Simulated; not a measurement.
Values are calculated unless marked as measured or tabulated.
Fractional charge and spin in the 6p shell of radon: the spin-up occupation runs from 2 to 3 and the spin-down occupation from 2 to 3; the fullest corner is Rn, [Hg] 6p(up 3, down 3). Level of theory: scalar-relativistic Kohn-Sham, PBEsol, spin-polarised, spherical densities, point nucleus (a radial shooting solver on a logarithmic mesh with Libxc functionals). Energy (eV) minus the two flat planes that join the four corners (they meet along the diagonal where the two added fractions sum to one electron); zero is where a piecewise linear energy would lie.

| down \ up | 2 | 2.25 | 2.5 | 2.75 | 3 |
|---|---|---|---|---|---|
| 2 | 0.000 | -0.823 | -1.091 | -0.814 | 0.000 |
| 2.25 | -0.823 | -1.048 | -0.731 | 0.120 | -0.747 |
| 2.5 | -1.091 | -0.731 | 0.160 | -0.670 | -0.988 |
| 2.75 | -0.814 | 0.120 | -0.670 | -0.951 | -0.735 |
| 3 | 0.000 | -0.747 | -0.988 | -0.735 | 0.000 |

Corners above the fullest one (they belong to Rn+ and the next ion): (up 3, down 2) 11.621 eV, (up 2, down 3) 11.621 eV, (up 2, down 2) 32.212 eV. With half an added electron in each spin the energy lies 0.160 eV from the planes, and with half an added electron in spin up alone -1.091 eV. The planes are only a guide here: the flat-plane condition holds for ground states with one frontier orbital, while this shell is degenerate and averaged over m.

Timing: 15 timed runs behind this took 0.43 to 0.46 s of wall time each (median 0.44 s), on one thread (processor not recorded).
